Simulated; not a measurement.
Basis sets compared for SnCl(OMe)3 (C₃H₉ClO₃Sn). Charge 0, multiplicity 1. Geometry PBE0-D4/def2-SVP. The program on 4 threads of Intel Xeon on a shared host; times are rough, and most runs start from earlier orbitals.

```
atom    x (Å)    y (Å)    z (Å)
 Sn1  -0.0085  -0.0171   0.0054
 Cl2   0.2487  -2.1201   1.0128
  O3  -0.3738  -0.2639  -1.9034
  C4  -1.3730  -1.1529  -2.3419
  H5  -1.2647  -2.1652  -1.9109
  H6  -1.2839  -1.2431  -3.4363
  H7  -2.3904  -0.7869  -2.1137
  O8   1.6423   1.0115   0.2414
  C9   2.8930   0.4557  -0.0881
 H10   3.0652  -0.5251   0.3923
 H11   3.6718   1.1469   0.2717
 H12   3.0243   0.3346  -1.1786
 O13  -1.5006   0.9262   0.8559
 C14  -1.5593   1.0636   2.2560
 H15  -1.4794   0.0955   2.7839
 H16  -2.5375   1.5036   2.5080
 H17  -0.7743   1.7365   2.6457
```

In the def2 sets Sn takes a core potential; there is no spin–orbit coupling.

Binding counts from free atoms (Sn triplet, Cl doublet, O triplet, C triplet, H doublet) in the same basis, without a counterpoise term.

```csv
level,functions,energy (Eh),HOMO (eV),LUMO (eV),binding per atom (eV),wall time
LDA (SPW92)/def2-TZVP (with forces),327,-1015.5583,-6.77,-3.40,4.39,7.5 s
PBE-D4/def2-SVP,173,-1018.9533,-6.43,-2.84,3.88,3.7 s
PBE-D4/def2-TZVP,327,-1019.5422,-6.63,-3.06,3.88,8.1 s
PBE0-D4/def2-SVP,173,-1019.0156,-8.11,-1.94,3.78,7 s
PBE0-D4/def2-TZVP,327,-1019.5976,-8.24,-2.11,3.78,16 s
```

Task: Estimate the rows for LDA (SPW92)/def2-TZVPD, PBE-D4/def2-TZVPD, PBE0-D4/def2-TZVPD.

Result: 
```tsv
level	functions	energy (Eh)	HOMO (eV)	LUMO (eV)	binding per atom (eV)	wall time
LDA (SPW92)/def2-TZVPD	414	-1015.5622	-6.81	-3.46	4.39	10 s
PBE-D4/def2-TZVPD	414	-1019.5458	-6.68	-3.15	3.87	15 s
PBE0-D4/def2-TZVPD	414	-1019.6005	-8.27	-2.19	3.78	26 s
```
